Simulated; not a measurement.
A structure relaxed at PBE0-D4/def2-TZVP, charge 0, multiplicity 1:

| atom | x (Å) | y (Å) | z (Å) |
| --- | --- | --- | --- |
| N1 | 2.999 | -0.148 | 0.143 |
| C2 | 1.915 | -0.273 | 0.506 |
| C3 | 0.531 | -0.418 | 0.941 |
| C4 | -0.208 | 0.926 | 0.888 |
| C5 | -0.554 | 1.111 | -0.594 |
| C6 | -0.593 | -0.309 | -1.202 |
| C7 | -0.272 | -1.270 | -0.052 |
| H8 | 0.542 | -0.849 | 1.946 |
| H9 | 0.375 | 1.749 | 1.303 |
| H10 | -1.117 | 0.826 | 1.488 |
| H11 | -1.499 | 1.642 | -0.716 |
| H12 | 0.213 | 1.711 | -1.087 |
| H13 | 0.157 | -0.403 | -1.990 |
| H14 | -1.558 | -0.542 | -1.655 |
| H15 | 0.260 | -2.166 | -0.372 |
| H16 | -1.188 | -1.588 | 0.454 |

Problem. Give its formula and SMILES.

Solution. C6H9N, `N#CC1CCCC1`.

Problem. Point group (tolerance 0.08 Å, 0.16 Å for H)?

Solution. Cs.

Problem. Summarise the bond lengths by kind.

Solution. 1 × C–N 1.150 Å; 6 × C–C 1.458 to 1.545 Å; 9 × C–H 1.090 to 1.093 Å.

Computed with an electronic-structure code.

Wall-clock times of runs on this molecule (16 atoms): PBE0-D4/def2-TZVP relaxation, 23 s; PBE0-D4/def2-TZVP vibrational analysis, 4.1 min. They ran on one NVIDIA H100 GPU, with 2 threads of AMD EPYC 7R13. The hosts and some GPUs were shared, and the program was a development build.
